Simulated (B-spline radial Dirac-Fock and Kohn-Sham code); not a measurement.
## Electron momentum distribution of Po⁷¹⁺: Compton profiles

System: polonium as Po⁷¹⁺ in the configuration 1s2 2s2 2p6 3s2 3p1.

The run's input, task.json:

```json
{"items": [{
  "Z": 84,
  "q": 71,
  "cfg": [[1, 0, 2], [2, 0, 2], [2, 1, 6], [3, 0, 2], [3, 1, 1]],
  "A": 209,
  "rrms": 5.5628,
  "do": ["scatter"],
  "s": [0.0, 0.05, 0.1, 0.15, 0.2, 0.25, 0.3, 0.35, 0.4, 0.45, 0.5, 0.6, 0.7, 0.8, 0.9, 1.0, 1.1, 1.2, 1.4, 1.6, 1.8, 2.0, 2.5, 3.0, 3.5, 4.0, 5.0, 6.0],
  "pz": [0, 0.1, 0.15, 0.21, 0.31, 0.45, 0.65, 0.95, 1.4, 2.0, 2.9, 4.2, 6.1, 8.9, 13.0, 19.0, 27.0, 40.0, 58.0, 84.0, 120.0],
  "hv_scatter": [5000, 8047.8, 17479.3, 20000, 50000, 100000, 200000, 1000000]
}]}
```

Run with: `python xray_run.py task.json out`

Model: the impulse approximation on Dirac-Fock orbitals of the configuration average with a finite nucleus. Program: a radial finite-basis atomic code. pz is in atomic units of momentum; subshell profiles are per electron, for a selection of subshells; open shells are spread over both j values by their weights.

| pz | J total | J 2s1/2 | J 3s1/2 | J 3p3/2 |
| --- | --- | --- | --- | --- |
| 0 | 0.3262 | 0.0298 | 0.0590 | 0.0373 |
| 0.65 | 0.3252 | 0.0297 | 0.0585 | 0.0373 |
| 0.95 | 0.3241 | 0.0297 | 0.0580 | 0.0373 |
| 1.4 | 0.3217 | 0.0296 | 0.0570 | 0.0373 |
| 2 | 0.3172 | 0.0293 | 0.0549 | 0.0372 |
| 2.9 | 0.3079 | 0.0289 | 0.0509 | 0.0371 |
| 4.2 | 0.2901 | 0.0279 | 0.0433 | 0.0364 |
| 6.1 | 0.2590 | 0.0260 | 0.0310 | 0.0340 |
| 8.9 | 0.2134 | 0.0223 | 0.0159 | 0.0270 |
| 13 | 0.1649 | 0.0163 | 0.00648 | 0.0140 |
| 19 | 0.1224 | 0.00853 | 0.00544 | 0.00360 |
| 27 | 0.07884 | 0.00286 | 0.00303 | 0.00205 |
| 40 | 0.03619 | 0.000810 | 0.000404 | 0.00135 |
| 58 | 0.01488 | 0.000725 | 0.000189 | 0.000355 |
| 84 | 0.005560 | 0.000424 | 0.000124 | 5.17e-05 |
| 120 | 0.001872 | 0.000155 | 4.51e-05 | 6.00e-06 |

J(0) = 0.3262. The 3s1/2 subshell gives the largest part, 36 %.

Mean momentum ⟨p⟩ by subshell (a.u.): 1s1/2 94.4, 2s1/2 34.3, 2p1/2 44.5, 2p3/2 37.8, 3s1/2 19.0, 3p1/2 22.5, 3p3/2 20.5.

Values without a named source are computed, but for edge energies of neutral atoms, which are taken from tables.
